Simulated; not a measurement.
Results of a calculation; reference values are marked as such.
The mean radii <r> (bohr) of the occupied orbitals of an atom or ion are listed with their occupations. Code: a radial shooting solver on a logarithmic mesh with Libxc functionals. Model: Dirac Kohn-Sham, BLYP, spin-unpolarised, spherical densities, point nucleus.

orbital  occ.      <r>
1s1/2       2  0.01196
2s1/2       2  0.04936
2p1/2       2  0.03948
2p3/2       4  0.05089
3s1/2       2   0.1292
3p1/2       2   0.1208
3p3/2       4   0.1412
3d3/2       4   0.1211
3d5/2       6   0.1270
4s1/2       2   0.2788
4p1/2       2   0.2759
4p3/2       4   0.3148
4d3/2       4   0.3084
4d5/2       6   0.3195
4f5/2       6   0.3023
4f7/2       8   0.3076
5s1/2       2   0.5666
5p1/2       2   0.5840
5p3/2       4   0.6658
5d3/2       4   0.7281
5d5/2       6   0.7562
6s1/2       2    1.254
6p1/2       2    1.404
6p3/2       4    1.701
5f5/2       6    1.107
7s1/2       2    3.839
5f7/2       6    1.160

Name the element and its charge. Open shells, if any, fill j = l - 1/2 first.

Answer. Z = 100, fermium, charge 0: Fm in [Rn] 5f12 7s2. The 1s radius gives Z: for a bare nucleus <r> = (2 gamma + 1)/(2Z) with gamma = sqrt(1 - (Z/c)^2), 0.01184 bohr for Z = 100, and screening makes it slightly larger (0.01196 here). The occupations add up to 100, and the charge is Z minus that.

Run time: the calculation behind this took 5.5 s of wall time on one thread (processor not recorded).
